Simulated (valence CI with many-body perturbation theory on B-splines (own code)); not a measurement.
# At LXXII: electric-dipole lines

Level of theory: configuration interaction combined with many-body perturbation theory (CI+MBPT): four valence electrons over a frozen Dirac-Fock core [Ne], radial functions for each j: 11 s, 11 p, 9 d, 7 f, 5 g, 2 h, 1 i, with the one-electron correlation potential Σ1 (screened to all orders), the two-electron term Σ2, the three-electron term Σ3, Breit, model QED; selected single and double excitations, second order for the rest (own B-spline code, finite nucleus).

The last digits are not significant, and no measured levels were compared; by estimate large intervals hold to a few tenths of a per cent, small ones and those within an open d or f shell to about a per cent.

Lines 51 to 100 of 271 in falling wavelength, among levels below 2159.8 eV, chosen from the strongest by gf and those to the six lowest levels. Wavelengths and rates use the calculated energies. Electric multipoles are in the length gauge, E1 and E2 with the static RPA response of the core. Weak lines are less certain than strong ones. Lines between different terms over intervals too small for the method are left out, as are lines whose strength nearly cancels. The highest levels of a list are the least certain.

Levels are named by their leading jj configuration (3d3/2^4 stands for four electrons in 3d with j = 3/2), which in mixed levels can hold well under half, so a name can repeat and another be missing. Letters in brackets count levels of one name in rising energy.

| λ vac (Å) | Upper | Lower | A (s⁻¹) | S (a.u.) with core polarisation | S without |
| --- | --- | --- | --- | --- | --- |
| 50.88 | (3s 3p1/2^2 3p3/2) J=1 | (3s^2 3p1/2 3p3/2) J=1 | 2.29e+10 | 4.47e-03 | 4.53e-03 |
| 50.71 | (3p1/2^2 3p3/2 3d3/2) J=1 | (3p1/2^2 3p3/2^2) J=0 | 2.76e+10 | 5.34e-03 | 5.40e-03 |
| 50.69 | (3s 3p1/2 3p3/2 3d5/2) J=4 [c] | (3s^2 3p3/2 3d5/2) J=4 | 2.81e+10 | 1.63e-02 | 1.65e-02 |
| 50.58 | (3s 3p1/2 3p3/2 3d3/2) J=2 [d] | (3s^2 3p3/2 3d3/2) J=3 | 4.85e+10 | 1.55e-02 | 1.57e-02 |
| 50.34 | (3s 3p1/2^2 3d3/2) J=2 | (3s 3p1/2^2 3p3/2) J=1 | 1.28e+10 | 4.02e-03 | 4.08e-03 |
| 50.27 | (3s 3p1/2 3p3/2 3d3/2) J=2 [a] | (3s 3p1/2 3p3/2^2) J=2 [a] | 1.84e+10 | 5.76e-03 | 5.83e-03 |
| 50.05 | (3s 3p1/2 3d3/2^2) J=3 | (3s 3p1/2 3p3/2 3d3/2) J=3 [b] | 1.15e+10 | 4.97e-03 | 5.03e-03 |
| 49.99 | (3p1/2^2 3p3/2 3d3/2) J=2 | (3s 3p1/2 3p3/2 3d3/2) J=3 [a] | 5.32e+10 | 1.64e-02 | 1.66e-02 |
| 49.95 | (3s 3p1/2 3p3/2 3d3/2) J=2 [b] | (3s 3p1/2 3p3/2^2) J=2 [b] | 3.29e+10 | 1.01e-02 | 1.02e-02 |
| 49.79 | (3s 3p1/2 3p3/2^2) J=1 [b] | (3s^2 3p3/2^2) J=2 | 2.62e+10 | 4.78e-03 | 4.85e-03 |
| 49.30 | (3p1/2^2 3p3/2^2) J=2 | (3s 3p1/2 3p3/2^2) J=3 | 1.01e+11 | 2.97e-02 | 3.01e-02 |
| 49.28 | (3p1/2^2 3p3/2 3d3/2) J=3 | (3s 3p1/2 3p3/2 3d3/2) J=4 | 1.11e+11 | 4.60e-02 | 4.66e-02 |
| 49.27 | (3s^2 3p1/2 3d3/2) J=2 | (3s^2 3p1/2 3p3/2) J=2 | 1.54e+10 | 4.56e-03 | 4.61e-03 |
| 48.63 | (3p1/2^2 3p3/2 3d3/2) J=2 | (3s 3p1/2 3p3/2 3d3/2) J=1 [a] | 1.67e+10 | 4.74e-03 | 4.80e-03 |
| 48.24 | (3s 3p1/2 3d3/2^2) J=3 | (3s 3p1/2 3p3/2 3d3/2) J=2 [b] | 1.32e+10 | 5.12e-03 | 5.18e-03 |
| 47.50 | (3p1/2^2 3p3/2 3d3/2) J=3 | (3p1/2^2 3p3/2^2) J=2 | 1.18e+10 | 4.38e-03 | 4.44e-03 |
| 47.34 | (3p1/2^2 3p3/2 3d3/2) J=1 | (3p1/2^2 3p3/2^2) J=2 | 1.07e+11 | 1.68e-02 | 1.70e-02 |
| 47.26 | (3s^2 3p1/2 3d3/2) J=2 | (3s^2 3p1/2 3p3/2) J=1 | 2.89e+08 | 7.53e-05 | 7.59e-05 |
| 47.00 | (3s 3p1/2 3d3/2^2) J=2 | (3p1/2^2 3p3/2^2) J=2 | 2.18e+10 | 5.58e-03 | 5.65e-03 |
| 46.31 | (3s 3p1/2^2 3d3/2) J=1 | (3s 3p1/2^2 3p3/2) J=2 | 8.48e+09 | 1.25e-03 | 1.26e-03 |
| 45.04 | (3s 3p1/2 3d3/2^2) J=2 | (3s 3p1/2 3p3/2 3d3/2) J=3 [a] | 2.38e+10 | 5.37e-03 | 5.44e-03 |
| 44.79 | (3s 3p1/2^2 3d3/2) J=2 | (3s 3p1/2^2 3p3/2) J=2 | 1.56e+10 | 3.46e-03 | 3.50e-03 |
| 40.29 | (3s^2 3p1/2 3d3/2) J=1 | (3s^2 3p1/2 3p3/2) J=2 | 1.06e+10 | 1.03e-03 | 1.05e-03 |
| 38.93 | (3s^2 3p1/2 3d3/2) J=1 | (3s^2 3p1/2 3p3/2) J=1 | 2.94e+09 | 2.57e-04 | 2.59e-04 |
| 31.85 | (3s 3p1/2 3p3/2 3d5/2) J=1 [a] | (3s 3p1/2 3p3/2^2) J=1 [b] | 6.95e+10 | 3.32e-03 | 3.36e-03 |
| 31.68 | (3s 3p1/2^2 3d5/2) J=3 | (3s^2 3p1/2 3d3/2) J=2 | 2.44e+09 | 2.68e-04 | 2.70e-04 |
| 30.38 | (3s 3p1/2^2 3d5/2) J=2 | (3s^2 3p1/2 3d3/2) J=2 | 1.37e+08 | 9.51e-06 | 9.69e-06 |
| 30.12 | (3s 3p1/2 3p3/2 3d5/2) J=1 [b] | (3s 3p1/2 3p3/2^2) J=1 [b] | 9.18e+10 | 3.71e-03 | 3.75e-03 |
| 30.00 | (3s 3p1/2 3p3/2 3d5/2) J=2 [b] | (3s 3p1/2 3p3/2^2) J=2 [b] | 1.48e+11 | 9.88e-03 | 9.99e-03 |
| 29.39 | (3s 3p1/2 3p3/2 3d5/2) J=3 [c] | (3s 3p1/2 3p3/2^2) J=2 [b] | 5.12e+10 | 4.49e-03 | 4.54e-03 |
| 29.35 | (3s 3p1/2 3p3/2 3d5/2) J=1 [a] | (3s 3p1/2 3p3/2^2) J=0 | 1.43e+11 | 5.37e-03 | 5.43e-03 |
| 29.12 | (3s^2 3p3/2 3d5/2) J=2 | (3s^2 3p3/2^2) J=2 | 3.70e+11 | 2.26e-02 | 2.28e-02 |
| 29.08 | (3s 3p1/2 3p3/2 3d5/2) J=1 [c] | (3s 3p1/2 3p3/2^2) J=1 [b] | 1.44e+11 | 5.26e-03 | 5.32e-03 |
| 29.05 | (3s 3p1/2^2 3d5/2) J=2 | (3s 3p1/2^2 3p3/2) J=1 | 3.63e+11 | 2.20e-02 | 2.22e-02 |
| 29.02 | (3s^2 3d3/2 3d5/2) J=3 | (3s^2 3p3/2 3d3/2) J=2 | 4.81e+11 | 4.06e-02 | 4.11e-02 |
| 28.95 | (3s 3p1/2 3p3/2 3d5/2) J=1 [b] | (3s 3p1/2 3p3/2^2) J=2 [b] | 7.50e+10 | 2.70e-03 | 2.73e-03 |
| 28.86 | (3s 3p1/2 3p3/2 3d5/2) J=0 | (3s 3p1/2 3p3/2^2) J=1 [b] | 6.62e+11 | 7.85e-03 | 7.94e-03 |
| 28.83 | (3s^2 3p1/2 3d5/2) J=2 | (3s^2 3p1/2 3p3/2) J=2 | 8.27e+10 | 4.89e-03 | 4.95e-03 |
| 28.69 | (3s^2 3p1/2 3d5/2) J=3 | (3s^2 3p1/2 3p3/2) J=2 | 4.77e+11 | 3.89e-02 | 3.93e-02 |
| 28.67 | (3s 3p1/2 3p3/2 3d5/2) J=2 [a] | (3s 3p1/2 3p3/2^2) J=2 [a] | 3.69e+11 | 2.14e-02 | 2.17e-02 |
| 28.63 | (3s 3p1/2 3p3/2 3d5/2) J=3 [b] | (3s 3p1/2 3p3/2^2) J=3 | 3.94e+11 | 3.20e-02 | 3.23e-02 |
| 28.39 | (3s^2 3d3/2 3d5/2) J=3 | (3s^2 3p3/2 3d3/2) J=3 | 8.36e+10 | 6.61e-03 | 6.68e-03 |
| 28.34 | (3s 3p1/2 3p3/2 3d5/2) J=4 [b] | (3s 3p1/2 3p3/2^2) J=3 | 3.74e+11 | 3.78e-02 | 3.82e-02 |
| 28.25 | (3s 3p1/2 3p3/2 3d5/2) J=2 [d] | (3s 3p1/2 3p3/2^2) J=1 [b] | 6.83e+11 | 3.80e-02 | 3.84e-02 |
| 28.23 | (3s^2 3p3/2 3d5/2) J=1 | (3s^2 3p3/2^2) J=0 | 6.34e+11 | 2.11e-02 | 2.14e-02 |
| 28.21 | (3s^2 3d3/2 3d5/2) J=2 | (3s^2 3p3/2 3d3/2) J=2 | 2.40e+11 | 1.33e-02 | 1.34e-02 |
| 28.18 | (3s^2 3d3/2 3d5/2) J=2 | (3s^2 3p3/2 3d3/2) J=1 | 4.14e+11 | 2.29e-02 | 2.31e-02 |
| 28.15 | (3s 3p1/2^2 3d5/2) J=3 | (3s 3p1/2^2 3p3/2) J=2 | 4.47e+11 | 3.45e-02 | 3.48e-02 |
| 28.13 | (3s^2 3p1/2 3d5/2) J=2 | (3s^2 3p1/2 3p3/2) J=1 | 5.81e+11 | 3.19e-02 | 3.23e-02 |
| 28.12 | (3s 3p1/2 3p3/2 3d5/2) J=1 [c] | (3s 3p1/2 3p3/2^2) J=1 [a] | 4.85e+11 | 1.60e-02 | 1.61e-02 |

The calculation behind this needed 3.5 min of wall time on one thread of Arm Neoverse V1. The host was shared with other jobs.
